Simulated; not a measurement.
Md III, configuration [Rn] 5f12 6f1 (not the ground configuration).

All-electron calculation, Dirac Kohn-Sham, PBE, spin-unpolarised, spherical densities, point nucleus; open shells fill j = l - 1/2 first. Program: a radial shooting solver on a logarithmic mesh with Libxc functionals.

Energy parts (eV):
| part | energy |
|---|---|
| total | -975709.47 |
| kinetic | 1275814.11 |
| electron-nucleus | -2592302.26 |
| Hartree | 356341.78 |
| exchange-correlation | -15563.10 |

Orbitals (lengths in bohr, moments of r in powers of bohr; <r^-3> diverges for s and p1/2; r(90%) holds 90 % of the orbital's charge):
| orbital | occ. | eigenvalue (eV) | <r^4> | <r^-3> | r(90%) | small-component weight |
|---|---|---|---|---|---|---|
| 1s1/2 | 2 | -146267.6 | 1.161e-07 | - | 0.0221 | 1.60e-01 |
| 2s1/2 | 2 | -28355.11 | 0.00001496 | - | 0.0775 | 3.84e-02 |
| 2p1/2 | 2 | -27401.39 | 8.313e-06 | - | 0.0665 | 3.86e-02 |
| 2p3/2 | 4 | -21231.26 | 0.00001881 | 49870 | 0.0819 | 3.11e-02 |
| 3s1/2 | 2 | -7378.964 | 0.0005327 | - | 0.188 | 1.34e-02 |
| 3p1/2 | 2 | -6949.556 | 0.0004446 | - | 0.181 | 1.33e-02 |
| 3p3/2 | 4 | -5493.063 | 0.0008033 | 12900 | 0.209 | 1.11e-02 |
| 3d3/2 | 4 | -4847.369 | 0.0004958 | 2317 | 0.186 | 1.10e-02 |
| 3d5/2 | 6 | -4570.437 | 0.0005825 | 1678 | 0.194 | 1.05e-02 |
| 4s1/2 | 2 | -1994.598 | 0.01034 | - | 0.393 | 5.02e-03 |
| 4p1/2 | 2 | -1796.750 | 0.01030 | - | 0.393 | 4.91e-03 |
| 4p3/2 | 4 | -1399.565 | 0.01736 | 3584 | 0.448 | 4.07e-03 |
| 4d3/2 | 4 | -1095.980 | 0.01726 | 616.7 | 0.449 | 3.85e-03 |
| 4d5/2 | 6 | -1026.059 | 0.01977 | 432.9 | 0.464 | 3.66e-03 |
| 4f5/2 | 6 | -626.0188 | 0.01816 | 112.8 | 0.456 | 3.31e-03 |
| 4f7/2 | 8 | -606.4801 | 0.01936 | 104.2 | 0.463 | 3.23e-03 |
| 5s1/2 | 2 | -478.6508 | 0.1668 | - | 0.783 | 1.76e-03 |
| 5p1/2 | 2 | -396.9122 | 0.1923 | - | 0.813 | 1.65e-03 |
| 5p3/2 | 4 | -293.1544 | 0.3288 | 929.8 | 0.929 | 1.33e-03 |
| 5d3/2 | 4 | -175.6904 | 0.5001 | 137.8 | 1.03 | 1.10e-03 |
| 5d5/2 | 6 | -160.4119 | 0.5843 | 94.73 | 1.08 | 1.03e-03 |
| 5f5/2 | 6 | -31.3436 | 3.227 | 13.77 | 1.62 | 5.77e-04 |
| 5f7/2 | 6 | -29.0797 | 3.744 | 12.29 | 1.68 | 5.48e-04 |
| 6s1/2 | 2 | -86.0950 | 3.926 | - | 1.73 | 4.32e-04 |
| 6p1/2 | 2 | -61.4163 | 6.140 | - | 1.94 | 3.49e-04 |
| 6p3/2 | 4 | -44.7638 | 12.40 | 138.9 | 2.31 | 2.44e-04 |
| 6f5/2 | 1 | -6.2380 | 2064 | 0.1701 | 8.38 | 1.44e-05 |
| 6f7/2 | 0 | -6.2096 | 2112 | 0.1710 | 8.43 | 1.47e-05 |

The highest occupied level is 6f5/2 at -6.238 eV. The density falls to 0.001 e/bohr^3 at r = 3.82 bohr. Summed over all electrons, <r^2> = 85.07 bohr^2, which gives a Langevin (diamagnetic) susceptibility term of -67.4 x 10^-6 cm^3/mol.

The run behind this took 0.32 s of wall time on one thread (processor not recorded).
